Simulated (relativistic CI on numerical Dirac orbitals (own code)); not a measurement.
Ions with 70 electrons, Yb to Ac¹⁹⁺

These numbers are calculated, not measured: Dirac-Coulomb-Breit CI, orbitals from a KLI potential per configuration, model QED, unscaled Slater integrals (own radial code, finite nucleus).

CI space (outside the closed core [Kr] 4d10 4f14 5s2): 5p⁶5d², 5p⁶6s², 5p⁶5d5f, 5p⁶5d6s, 5p⁵5d³, 5p⁶5f², 5p⁶5d6p. Levels of other configurations are missing.

Energies above each ion's lowest level, in cm⁻¹. Levels are followed by their leading LS label, which can pass from one level to another where the coupling changes. † marks energies above the tabulated ionisation limit.

```csv
Ion,5p⁶5d² ³F2,5p⁶5d² ³F3,5p⁶5d² ³F4,5p⁶5d² ³P0,5p⁶5d² ³P1
Yb,48500.4,48446.9,48555.0,52503.6†,52344.0†
Lu⁺,28100.2,28940.5,30036.6,36036.5,36281.9
Hf²⁺,0.0,2513.2,4881.0,10486.5,11891.1
Ta³⁺,0.0,3795.5,7503.6,12856.9,14605.7
W⁴⁺,0.0,5478.6,10559.3,14663.0,17425.3
Re⁵⁺,0.0,7378.9,13849.0,16302.9,20290.9
Os⁶⁺,0.0,9492.8,17355.4,17832.5,23264.1
Ir⁷⁺,0.0,11826.3,21069.9,19285.7,26388.6
Pt⁸⁺,0.0,14387.6,24987.2,20683.5,29695.1
Au⁹⁺,0.0,17185.7,29105.1,22039.0,33206.4
Hg¹⁰⁺,0.0,20230.1,33425.1,23361.1,36941.0
Tl¹¹⁺,0.0,23531.0,37952.9,24655.6,40914.8
Pb¹²⁺,0.0,27098.7,42697.6,25926.8,45142.3
Bi¹³⁺,0.0,30944.1,47671.2,27178.0,49636.9
At¹⁵⁺,0.0,39512.4,58361.7,29629.5,59480.1
Rn¹⁶⁺,?,?,?,?,?
Fr¹⁷⁺,0.0,49329.4,113834.1,32025.3,70549.0
Ra¹⁸⁺,0.0,54736.5,124854.8,33205.6,76575.5
Ac¹⁹⁺,0.0,60492.8,136587.3,34375.7,82947.7
```

Problem. Fill in the row of Rn¹⁶⁺.

Solution. 5p⁶5d² ³F2 0.0, 5p⁶5d² ³F3 44258.9, 5p⁶5d² ³F4 64109.6, 5p⁶5d² ³P0 30833.7, 5p⁶5d² ³P1 64855.0 (cm⁻¹).

In the calculation the lowest level changes from 5p⁶6s² ¹S0 to 5p⁶5d² ³F2 at Hf²⁺.

The members near neutrality are the least accurate: they can be off by several eV, miss lower levels of configurations outside the list, or start from a wrong lowest level.

Cost: 19 timed runs behind this took 0.55 to 0.9 s of wall time each (median 0.62 s), on one thread (processor not recorded).
